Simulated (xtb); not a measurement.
diisopropyl selenide (C6H14Se), singlet, geometry from GFN2-xTB, atoms displaced at random by about 0.06 Å a coordinate; GFN2-xTB (xtb).

Starting point, a job that works:

xtb was given this input:
```
$ xtb mol.xyz --gfn 2 --chrg 0 --uhf 0 --opt --json

# file mol.xyz
21

C      1.87248863     1.23732787     0.96493526
C      1.53505921    -0.09524251     0.73960154
C      2.63582183    -1.02305561     0.15248744
Se     0.04699617    -0.40631746    -0.65345125
C     -1.40183461     0.41844363     0.37434317
C     -1.86837934     1.63724933    -0.13418463
C     -2.71797888    -0.71096889     0.54612761
H      2.22414484     1.73289514    -0.11210080
H      2.75907511     1.41897842     1.49938232
H      0.95082435     1.86077697     1.09919633
H      1.26154250    -0.60506616     1.64126911
H      2.40386480    -2.02751370     0.04268567
H      3.51686626    -0.93196148     0.83983243
H      3.00620241    -0.66856459    -0.92845989
H     -1.08221697     0.58232704     1.44645746
H     -1.03852975     2.40872647    -0.18990702
H     -2.24494626     1.65434018    -1.08433007
H     -2.67904934     2.18759562     0.68497983
H     -2.30911634    -1.61577567     0.93836762
H     -3.09823398    -0.84559630    -0.52771594
H     -3.45757300    -0.22600194     1.13758771
```

It converges to -23.15640 Eh.

Edit:
```diff
-$ xtb mol.xyz --gfn 2 --chrg 0 --uhf 0 --opt --json
+$ xtb mol.xyz --gfn 3 --chrg 0 --uhf 0 --opt --json
```

Question: What happens when this is run?

Answer: --gfn 3 names no method. The program accepts it and gives the same energy as the correct input, -23.15640 Eh, so here the slip does no harm.

Edit:
```diff
-$ xtb mol.xyz --gfn 2 --chrg 0 --uhf 0 --opt --json
+$ xtb mol.xyz --gfn 2 --chrg 0 --uhf 0 --opt --gnf2 --json
```

Question: What happens when this is run?

Answer: An option is misspelt. The program ignores the option; the run is otherwise unchanged.

Edit:
```diff
-$ xtb mol.xyz --gfn 2 --chrg 0 --uhf 0 --opt --json
+$ xtb mol.xyz --gfn 2 --chrg 0 --uhf 0 --opt --cycles 2 --json
```

Question: Predict the outcome of the edited job.

Answer: --cycles 2 stops the optimiser early. The run doesn't converge: `*** FAILED TO CONVERGE GEOMETRY OPTIMIZATION IN 2 ITERATIONS ***`.
